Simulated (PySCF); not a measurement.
F₂H₃InO₂, neutral, multiplicity 1. Atoms are numbered in the order given.

```xyz
8

In     0.1447    -0.0868    -0.1511
F      0.6833     1.6502     0.6565
F      1.2268    -1.6206     0.3915
O     -1.0678    -0.0206    -1.7316
H     -0.9339    -0.7876    -2.3066
O     -1.4428     0.3848     1.4365
H     -2.2891     0.6278     1.0292
H     -0.9721     1.2312     1.6079
```

Geometry: r2SCAN-D4/def2-SVP. The structure was generated by enumeration; whether it is a known compound was not checked. The def2 effective core potentials stand for the cores of In; spin–orbit coupling is left out. Other conformers were not sampled.

The numbers are results of PySCF with B3LYP/def2-TZVP, not measurements.

ESP charges are fitted to the potential on shells at 1.4 to 2.0 van der Waals radii. Atomic charges (e):

```tsv
atom	Mulliken	ESP fit
In1	1.19	1.21
F2	-0.53	-0.49
F3	-0.48	-0.48
O4	-0.65	-0.79
H5	0.31	0.39
O6	-0.58	-0.66
H7	0.36	0.42
H8	0.37	0.40
```
